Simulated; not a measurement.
Species: neutral livermorium. Configuration: [Rn] 5f13.5 6d10 7s1.5 7p5 (fractional occupations, a model configuration). All-electron calculation, scalar-relativistic Kohn-Sham, LDA (Slater exchange, Perdew-Wang correlation), spin-polarised, spherical densities, finite nucleus; open shells are filled with parallel spins first (spin-orbit coupling, left out, can overturn this in heavy ions); Fermi nuclear charge, rms radius 6.12 fm (estimated from 0.836 A^(1/3) + 0.57 fm). Program: a radial shooting solver on a logarithmic mesh with Libxc functionals.

Local quantities along the radius. ELF = 1/(1 + alpha^2) is the electron localisation function; alpha = (tau - tau_W)/tau_unif compares the Pauli kinetic energy density with that of the uniform gas (summed over spins). tau is taken from the large components.

```
   r/bohr * ELF (the largest magnitude, 1, reaches the edge; | marks zero)
 0.001122 |                                                      *
 0.001546 |                                                      *
 0.002129 |                                                      *
 0.002908 |                                                      *
 0.004005 |                                                     *
 0.005515 |                                                  *
 0.007535 |                                       *
  0.01038 |                     *
  0.01429 |                   *
  0.01968 |                                *
  0.02688 |                                         *
  0.03702 |                                  *
  0.05099 |                  *
  0.06965 |                             *
  0.09592 |                                    *
   0.1321 |                   *
   0.1819 |                               *
   0.2485 |                                   *
   0.3422 |               *
   0.4713 |                                  *
   0.6439 |                           *
   0.8867 |                         *
    1.221 |                              *
    1.682 |                       *
    2.297 |                         *
    3.164 |                               *
    4.357 |                       *
    5.952 |    *
    8.197 *
```

On this mesh the ELF has minima near r = 0.012, 0.051, 0.13, 0.34, 0.76, 2.0 bohr, which separate the shells, and maxima near 0.027 (0.76), 0.096 (0.68), 0.21 (0.69), 0.47 (0.63), 1.2 (0.56), 3.2 (0.58).

Self-consistent cycle (total energy in hartree, residual of the potential): 1: -51623.35034, 2e+01; 2: -51624.62805, 1e+01; 3: -51619.19357, 1e+00; 4: -51618.05426, 2e-01; 5: -51618.00028, 2e-02; 6: -51618.00532, 2e-03; 7: -51618.00568, 4e-04; 8: -51618.00576, 2e-04; 9: -51618.00576, 8e-05; 10: -51618.00576, 2e-05; 11: -51618.00576, 4e-07; 12: -51618.00576, 3e-08; 13: -51618.00576, 1e-08.

The calculation behind this took 0.36 s of wall time on one thread of Arm Neoverse V2. The host was shared with other jobs.
